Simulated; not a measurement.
C2H4F2OSi, SMILES FC1(F)OC[SiH2]1.

The structure is a stationary point at B3LYP-D3(BJ)/def2-SVP. The structure was generated by enumeration, and PubChem lists no compound with its InChIKey, so it may never have been made.

Two levels are set side by side: PBE/def2-SVPD and CAM-B3LYP/def2-SVPD. Energy differences of separate SCF runs at the same geometry; the states with an electron removed or added have multiplicity 2 and 2. Differences are taken from unrounded values.

| quantity | PBE |
|---|---|
| vertical ionisation energy (eV) | 10.51 |
| vertical singlet–triplet gap (eV) | 5.85 |

Task: These are the PBE values. What does CAM-B3LYP give? (The exact figures need the calculation; the answer reports its results.)

Result: 
```csv
quantity,CAM-B3LYP,PBE minus CAM-B3LYP
vertical ionisation energy (eV),11.14,-0.63
vertical singlet–triplet gap (eV),6.52,-0.67
```
